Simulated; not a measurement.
C₁₀H₁₅In⁺, that is InCp* with one electron fewer. Charge 1, multiplicity 2. Geometry PBE-D4/def2-SVP; atoms count from 1.

Cartesian coordinates in Å:
```
In 2.564 0.063 0.621
C 0.468 -0.680 -2.557
C 0.283 -0.302 -1.136
C 0.081 -1.243 -0.034
C 0.037 -2.733 -0.180
C -0.228 -0.480 1.105
C -0.657 -0.970 2.444
C -0.175 0.968 0.729
C -0.547 2.074 1.651
C 0.170 1.061 -0.633
C 0.226 2.296 -1.480
H -0.529 -0.790 -3.047
H 0.972 -1.660 -2.676
H 1.009 0.092 -3.138
H 0.087 -3.246 0.799
H 0.864 -3.121 -0.808
H -0.909 -3.053 -0.668
H -0.172 -0.415 3.274
H -1.752 -0.813 2.577
H -0.464 -2.050 2.579
H -0.101 1.953 2.660
H -1.650 2.084 1.811
H -0.268 3.067 1.253
H 0.358 3.210 -0.870
H -0.716 2.424 -2.056
H 1.049 2.264 -2.221
```

In the def2 sets In takes a core potential; there is no spin–orbit coupling. Single mean-field runs in def2-TZVP are fitted with def2-universal-jkfit.

Question: Estimate the Mulliken populations from the PBE0/def2-TZVP orbitals of the program.

Answer: 
```csv
atom,charge (e),spin (α − β)
In1,0.60,0.06
C2,-0.37,-0.02
C3,0.06,0.57
C4,-0.09,-0.14
C5,-0.39,0.00
C6,0.00,0.28
C7,-0.37,-0.01
C8,0.01,0.32
C9,-0.37,-0.01
C10,-0.10,-0.17
C11,-0.39,0.00
H12,0.19,0.05
H13,0.16,0.01
H14,0.16,0.01
H15,0.15,0.00
H16,0.15,0.00
H17,0.17,0.00
H18,0.15,0.01
H19,0.18,0.02
H20,0.15,0.00
H21,0.15,0.01
H22,0.18,0.03
H23,0.15,0.00
H24,0.15,0.00
H25,0.17,0.00
H26,0.15,0.00
```
Mulliken values depend strongly on the basis.

Question: Where does the spin sit?

Answer: Summed by element: In 0.06, C 0.81, H 0.13, of 1 unpaired in all. Largest on single atoms: C3 0.57, C8 0.32, C6 0.28.

Question: And the Mayer bond orders between heavy atoms (over 0.3)?

Answer: C2–C3 1.07 (1.48 Å); C3–C4 1.06 (1.46 Å); C3–C10 1.08 (1.46 Å); C4–C5 1.03 (1.50 Å); C4–C6 1.38 (1.41 Å); C6–C7 1.04 (1.49 Å); C6–C8 0.97 (1.50 Å); C8–C9 1.05 (1.49 Å); C8–C10 1.35 (1.41 Å); C10–C11 1.03 (1.50 Å).
